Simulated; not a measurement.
Results of a calculation; reference values are marked as such.
Exchange energies: the exact (Fock) value of the Kohn-Sham orbitals and density-functional approximations, as 100 (|E| - |E exact|)/|E exact|, negative where the magnitude is too small. Species: Mn [Ar] 3d5 4s2; P3+ [Ne] 3s2; Am62+ [Ar] 3d10 4s2 4p3; Ra+ [Rn] 7s1. Code: a radial shooting solver on a logarithmic mesh with Libxc functionals. Model: non-relativistic Kohn-Sham, LDA (Slater exchange, Perdew-Wang correlation), spin-polarised, spherical densities, point nucleus. Every spin shell is full or empty, so the densities are truly spherical. Functionals are evaluated on that one density, not self-consistently.

| functional | Mn | P3+ | Am62+ | Ra+ |
|---|---|---|---|---|
| exact (hartree) | -50.8170 | -21.5798 | -308.242 | -401.122 |
| LDA | -6.39 | -8.23 | -4.88 | -3.68 |
| PBE | -0.23 | -0.47 | -0.45 | -0.37 |
| RPBE | +0.14 | +0.15 | -0.22 | -0.27 |
| PW91 | +0.21 | -0.05 | -0.04 | +0.01 |
| PW86 | +0.52 | +0.66 | -0.26 | -0.46 |
| WC | -1.00 | -1.60 | -0.89 | -0.63 |
| AM05 | -5.73 | -7.14 | -4.47 | -3.50 |
| SOGGA | -2.76 | -3.58 | -2.28 | -1.77 |
| B86b | +0.32 | +0.18 | -0.03 | -0.04 |
| G96 | +0.44 | +0.14 | +0.38 | +0.43 |
| revTPSS | -0.47 | -0.36 | -1.00 | -0.93 |
| Tao-Mo | -0.23 | -0.03 | -0.88 | -0.87 |

Time and hardware: 4 timed runs behind this took 0.12 to 0.32 s of wall time each, on one thread (processor not recorded).
